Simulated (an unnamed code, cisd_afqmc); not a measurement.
System: CHBr₂F, charge 0, singlet. CHBr2F (SMILES FC(Br)Br).
B3LYP-D3(BJ)/def2-TZVP minimum from the unnamed code:
```xyz
5

F     -0.0633     1.7759    -0.5915
C     -0.0381     0.7468     0.2759
Br     1.6286    -0.2389     0.0694
Br    -1.6036    -0.3777    -0.0016
H     -0.0764     1.1167     1.2938
```
Charge 0, spin multiplicity 1.

Atomisation energy term by term, kcal/mol (programs: unnamed code, cisd_afqmc). Radicals and triplets start from unrestricted determinants; spin-orbit coupling is neglected. Correlated methods leave the cores frozen (noble-gas shells, and filled d and f shells in the p block). No relativity. AFQMC is phaseless with a CISD trial state; ± is one standard error, without the phaseless bias. Outlying blocks are dropped, and bars are widened where a walk drifts. Over all cases where full CI ran beside it in this data, AFQMC minus full CI had a median of +0.1 mEh and passed +0.4 mEh in a tenth of the cases. CBS(X,Y): correlation extrapolated as X^-3, Hartree-Fock from the larger set (Q,5: extrapolated as (X+1)exp(-9√X)). A bracket is a step between two methods taken in the basis named. For partners of very few electrons the exact lower level stands in for a higher one. Spin-orbit terms, left out, reach several kcal/mol for Br and I, and more for heavier atoms.

| term | basis | kcal/mol |
|---|---|---|
| Hartree-Fock | CBS(cc-pVQZ,cc-pV5Z) | 223.87 |
| CCSD correlation | CBS(cc-pVQZ,cc-pV5Z) | 116.20 |
| (T) | CBS(cc-pVQZ,cc-pV5Z) | 11.97 |
| CCSDT(Q) - CCSD(T) | cc-pVDZ | 0.56 |
| minus zero-point energy | B3LYP-D3(BJ)/def2-TZVP, harmonic | -12.65 |
| sum: D0 |  | 340.0 |

The step beyond CCSD(T) by other levels: AFQMC/CISD in cc-pVTZ 0.28 ± 0.27 kcal/mol.
